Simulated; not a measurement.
Basis sets compared for `C[Si](C)(C)C#Cc1ccc(-c2ccc(-c3ccc(C#C[Si](C)(C)C)o3)o2)o1`. The state is a singlet with charge 0. Geometry PBE-D4/def2-SVP. The program on 2 threads of AMD EPYC 7R13 on a shared host and a share (18 GiB) of an NVIDIA H100 80GB HBM3; times are rough, and most runs start from earlier orbitals.

Cartesian coordinates in Å:
```
C -2.0828 -8.5430 0.5074
Si -0.6721 -8.4760 1.7633
C -1.2799 -8.9907 3.4779
C 0.7609 -9.5813 1.2159
C -0.0690 -6.7301 1.8519
C 0.3307 -5.5598 1.9054
C 0.7975 -4.2356 1.9799
C 1.7792 -3.6240 2.7560
C 1.8030 -2.2532 2.3887
C 0.8313 -2.1004 1.4045
C 0.3824 -0.9700 0.6477
C -0.5885 -0.8207 -0.3355
C -0.5721 0.5498 -0.7099
C 0.4078 1.1565 0.0669
C 0.8863 2.5044 0.1469
C 1.8665 3.1146 0.9236
C 1.8757 4.4820 0.5430
C 0.9040 4.6358 -0.4431
C 0.4673 5.7483 -1.1837
C 0.0938 6.7371 -1.8279
Si -0.4720 8.2072 -2.7965
C -1.9382 7.6735 -3.8630
C 0.9578 8.8036 -3.8803
C -0.9867 9.5636 -1.5842
O 0.3011 3.4160 -0.6803
O 0.9901 0.2327 0.8939
O 0.2202 -3.2924 1.1524
H -2.4763 -9.5773 0.4216
H -2.9179 -7.8801 0.8114
H -1.7376 -8.2209 -0.4958
H -2.1109 -8.3398 3.8169
H -0.4643 -8.9218 4.2259
H -1.6451 -10.0387 3.4628
H 0.4339 -10.6402 1.1543
H 1.1384 -9.2777 0.2187
H 1.6041 -9.5232 1.9335
H 2.4012 -4.1295 3.5018
H 2.4450 -1.4600 2.7843
H -1.2265 -1.6197 -0.7261
H -1.1945 1.0532 -1.4563
H 2.4924 2.6187 1.6720
H 2.5127 5.2824 0.9329
H -2.3115 8.5283 -4.4644
H -2.7729 7.3028 -3.2346
H -1.6479 6.8618 -4.5603
H 0.6521 9.6897 -4.4750
H 1.8327 9.0897 -3.2621
H 1.2809 8.0101 -4.5839
H -1.3289 10.4659 -2.1326
H -0.1384 9.8582 -0.9337
H -1.8151 9.2204 -0.9322
```

Single mean-field runs in def2-SVP, def2-TZVP are fitted with def2-universal-jkfit.

Binding counts from free atoms (C triplet, Si triplet, O triplet, H doublet) in the same basis, without a counterpoise term.

| level | functions | energy (Eh) | HOMO (eV) | LUMO (eV) | binding per atom (eV) | wall time |
| --- | --- | --- | --- | --- | --- | --- |
| PBE-D4/def2-SVP | 506 | -1654.8596 | -4.55 | -2.47 | 5.00 | 3.5 s |
| PBE0-D4/def2-SVP | 506 | -1654.9871 | -5.35 | -1.89 | 4.89 | 3.8 s |

(1) Estimate the rows for PBE-D4/def2-TZVP (with forces), PBE0-D4/def2-TZVP.

## Answers

(1) 
```csv
level,functions,energy (Eh),HOMO (eV),LUMO (eV),binding per atom (eV),wall time
PBE-D4/def2-TZVP (with forces),993,-1656.2349,-4.60,-2.58,4.94,7 s
PBE0-D4/def2-TZVP,993,-1656.3488,-5.34,-1.95,4.83,4.5 s
```
